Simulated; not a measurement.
Reactions of `CC(O)=CN`.

Isolated molecules relaxed with PBE0-D4/def2-TZVP; ΔE leaves out vibrations. CBS: MP2 limit from def2 TZ/QZ plus the TZ coupled-cluster correction, frozen cores. This one scheme is used for every species. Double bonds are as drawn, so ΔE can hold a change between cis and trans. For Br outer-core shells are correlated without core-valence functions, which leaves a few kJ/mol of doubt a bond. Scalar relativity is left out up to krypton. Each species was taken in one conformer, which may not be the lowest.

```json
{"reaction": "`C/C(O)=C/N` + SiH₄ → `C/C([SiH3])=C\\N` + H₂O", "CCSD(T)/CBS(def2) (kJ/mol)": "-62"}
{"reaction": "`C/C(O)=C/N` → `COC(C)=N`", "CCSD(T)/CBS(def2) (kJ/mol)": "?"}
{"reaction": "`C/C(O)=C/N` + H–F → `C/C(F)=C/N` + H₂O", "CCSD(T)/CBS(def2) (kJ/mol)": "?"}
{"reaction": "`C/C(O)=C/N` → `CCNC=O`", "CCSD(T)/CBS(def2) (kJ/mol)": "-58"}
{"reaction": "`C/C(O)=C/N` → `C/C=C(\\N)O`", "CCSD(T)/CBS(def2) (kJ/mol)": "4"}
{"reaction": "`C/C(O)=C/N` + HBr → `C/C(O)=C/Br` + NH₃", "CCSD(T)/CBS(def2) (kJ/mol)": "-11"}
{"reaction": "`C/C(O)=C/N` → `C=C(N)OC`", "CCSD(T)/CBS(def2) (kJ/mol)": "43"}
{"reaction": "`C/C(O)=C/N` → `CNC(C)=O`", "CCSD(T)/CBS(def2) (kJ/mol)": "?"}
{"reaction": "`C/C(O)=C/N` + H–F → `N/C=C(\\O)F` + CH₄", "CCSD(T)/CBS(def2) (kJ/mol)": "57"}
{"reaction": "`C/C(O)=C/N` + H₂O → `NC=C(O)O` + CH₄", "CCSD(T)/CBS(def2) (kJ/mol)": "29"}
```

Task: Fill in the missing values. (Best estimate.)

Result: The calculation gave: `C/C(O)=C/N` → `COC(C)=N`: -8.0 kJ/mol; `C/C(O)=C/N` + H–F → `C/C(F)=C/N` + H₂O: +17.7 kJ/mol; `C/C(O)=C/N` → `CNC(C)=O`: -73.7 kJ/mol.

Largest T1 diagnostic: 0.014, for `CCNC=O`.

Wall-clock times of runs on species here (2 to 14 atoms): PBE0-D4/def2-TZVP relaxation (17 runs), 0.76 to 45 s each; PBE0-D4/def2-TZVP vibrational analysis (12 runs), 0.8 s to 3.6 min each. They ran on 2 to 4 threads of various AMD EPYC, Arm Neoverse and Intel Xeon processors (where recorded). Some hosts were shared with other jobs. The program was a development build.
